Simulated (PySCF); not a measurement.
## Nuclear quadrupole coupling in `C[C@@H](C(F)(F)F)[C@](C)(F)C(=O)Cl`

C6H7ClF4O.
Cartesian coordinates in Å at the GFN2-xTB level; atoms count from 1:
```xyz
19
C6H7ClF4O angstrom
C      1.3809   -1.2686   -0.3809
C      0.5417   -0.1024    0.1390
C      1.4388    1.1356    0.2276
F      0.7607    2.2617    0.4917
F      2.1410    1.3616   -0.8841
F      2.3346    0.9943    1.2181
C     -0.6978    0.1938   -0.7337
C     -1.5559   -1.0451   -0.9974
F     -0.2825    0.6956   -1.9454
C     -1.5993    1.2010   -0.0165
O     -1.8864    1.1252    1.1342
Cl    -2.2606    2.4168   -1.0577
H      1.6037   -1.1293   -1.4364
H      0.8570   -2.2087   -0.2419
H      2.3191   -1.3162    0.1670
H      0.1898   -0.2990    1.1572
H     -2.4457   -0.7509   -1.5497
H     -1.8508   -1.4998   -0.0568
H     -0.9980   -1.7564   -1.5995
```

Field gradients from the PBE0/pcSseg-1 density (PySCF, non-relativistic), principal values in atomic units, ordered |Vxx| ≤ |Vyy| ≤ |Vzz|:

| atom | Vxx | Vyy | Vzz |
| --- | --- | --- | --- |
| O11 | 0.4613 | 1.1471 | -1.6084 |
| Cl12 | -1.0806 | -2.3108 | 3.3914 |

**Question.** Find the asymmetry η = (Vxx − Vyy)/Vzz and the couplings χ = eQV/h (234.96 MHz × Q in barn × V in au), with Q(17O) = −0.0256 b, Q(35Cl) = −0.0817 b.

**Answer.** 
```tsv
atom	environment	nucleus	η	χzz (MHz)	χxx (MHz)	χyy (MHz)
O11	carbonyl oxygen	17O	0.43	9.67	-2.77	-6.90
Cl12	chlorine bonded to C	35Cl	0.36	-65.10	20.74	44.36
```

**Question.** What is Vzz at Cl12 in SI units (1 au = 9.71736 × 10²¹ V/m²)?

**Answer.** 3.3914 au = 32.955 × 10²¹ V/m².

**Question.** What couplings would deuterons (Q(2H) = 0.00286 b) have in place of the hydrogens, at this geometry?

**Answer.** 
```tsv
atom	bonded to	bond length (Å)	Vzz (au)	η	χzz (kHz)
H13	C1	1.088	0.3080	0.03	207
H14	C1	1.085	0.3172	0.03	213
H15	C1	1.088	0.3092	0.04	208
H16	C2	1.095	0.2839	0.04	191
H17	C8	1.088	0.3083	0.04	207
H18	C8	1.086	0.3124	0.03	210
H19	C8	1.086	0.3132	0.03	211
```

The structure is a single GFN2-xTB conformer in the gas phase; no vibrational or solvent corrections. GFN2-xTB bond lengths can be off by several hundredths of an ångström, more for odd bonds, and the gradients follow them. The basis is small and wasn't made for field gradients, so the couplings can be 20 % off.

Time and hardware: the PBE0/pcSseg-1 NMR shielding run behind this (19 atoms in its input) needed 95 s of wall time on one thread of Intel Xeon Platinum 8259CL, with a peak memory of 1.1 GiB. The host was shared with other jobs, which can slow a run.
